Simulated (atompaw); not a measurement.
bismuth: variants of one PAW (atompaw) potential

Base potential:

| Quantity | Value |
| --- | --- |
| Element | bismuth (Bi) |
| Generator | atompaw 4.2.0.5 |
| Type | PAW |
| Functional | LDA (PW92) |
| Relativity | scalar-relativistic |
| Frozen core | [Kr] 4d10 4f14 |
| Valence charge | 23 |
| Reference configuration | 5s2 5p6 5d10 6s2 6p1 (charge +2) |
| Partial waves | 5s (bound): rc 1.35 bohr; 6s (bound): rc 1.20 bohr; 5p (bound): rc 1.20 bohr; 6p (bound): rc 1.70 bohr; 5d (bound): rc 1.70 bohr; 5d channel at -2.9 Ry: rc 1.70 bohr |
| Local potential | troulliermartins scheme with l = 3 at 0 Ry, radius 1.60 bohr |
| Core correction | smooth core density matched at 1.25 bohr |
| Augmentation charge | besselshape compensation charge, radius 1.25 bohr; PAW radius 1.70 bohr; waves and projectors: custom polynom vanderbiltortho |

All-electron outer shells of the reference configuration (LDA (PW92), scalar-relativistic, ld1.x):

```csv
shell,level (eV),outermost node (bohr),outermost maximum (bohr)
5s,-175.70,0.44,0.77
4f,-170.67,–,0.34
5p,-113.62,0.48,0.86
5d,-44.72,0.51,1.03
6s,-31.12,0.98,1.83
6p,-19.54,1.14,2.27
```

Cutoffs, loose and tight: the cutoffs (Ry, on a coarse ladder) from which the occupation-weighted sum of valence levels, in a spherical-Bessel basis at the reference potential, stays within 10 and 1 mRy of its value at 400 Ry. They see the waves, projectors and local potential, not the compensation charge or the core. A dash means not determined.

```tsv
change	outcome	cutoff, loose	cutoff, tight	bound ghosts
base	generated	70 Ry	100 Ry	none
reference 5s2 5p6 5d10 6s1.75 6p3.25	generated	70 Ry	90 Ry	none
augmentation besselshape compensation charge, radius 1.25 bohr; PAW radius 1.70 bohr; waves and projectors: custom polynom gramschmidtortho	generated	70 Ry	100 Ry	none
local potential troulliermartins scheme with l = 3 at 0 Ry, radius 0.98 bohr	failed: atompaw: The overlap operator has at least one negative eigenvalue!	–	–	–
wave 5s (bound): rc 1.35 bohr becomes 5s (bound): rc 1.10 bohr	generated	70 Ry	100 Ry	none
all radii scaled by about 1.10 (s 1.48, p 1.32, d 1.88 bohr); local potential troulliermartins scheme with l = 3 at 0 Ry, radius 1.76 bohr; augmentation besselshape compensation charge, radius 1.38 bohr; PAW radius 1.88 bohr; waves and projectors: custom polynom vanderbiltortho; core correction smooth core density matched at 1.38 bohr	generated	70 Ry	90 Ry	none
local potential bessel scheme, radius 1.60 bohr	generated	70 Ry	100 Ry	none
wave 5d channel at -2.9 Ry: rc 1.70 bohr becomes 5d channel at -3.14 Ry: rc 1.70 bohr	generated	70 Ry	100 Ry	none
waves 5s (bound); 6s (bound); 5p (bound); 6p (bound); 5d (bound); 5d channel at -2.9 Ry; augmentation besselshape compensation charge, radius 1.25 bohr; PAW radius 1.70 bohr; waves and projectors: bloechl	failed: atompaw: The overlap operator has at least one negative eigenvalue!	–	–	–
augmentation besselshape compensation charge, radius 1.12 bohr; PAW radius 1.70 bohr; waves and projectors: custom polynom vanderbiltortho	generated	70 Ry	100 Ry	none
core correction smooth core density matched at 1.02 bohr	generated	70 Ry	100 Ry	none
reference 5s2 5p6 5d10 6s1 6p4	generated	70 Ry	90 Ry	none
```

**Question.** What comes out with this change to the base: wave 6s (bound): rc 1.20 bohr becomes 6s (bound): rc 0.92 bohr?

**Answer.** outcome: generated; cutoff, loose: 80 Ry; cutoff, tight: 140 Ry; bound ghosts: none.

Timing: 13 timed runs behind this (2 unconverged or failed) lasted 7.3 to 10 s of wall time each (median 9.1 s), on one thread (processor not recorded).
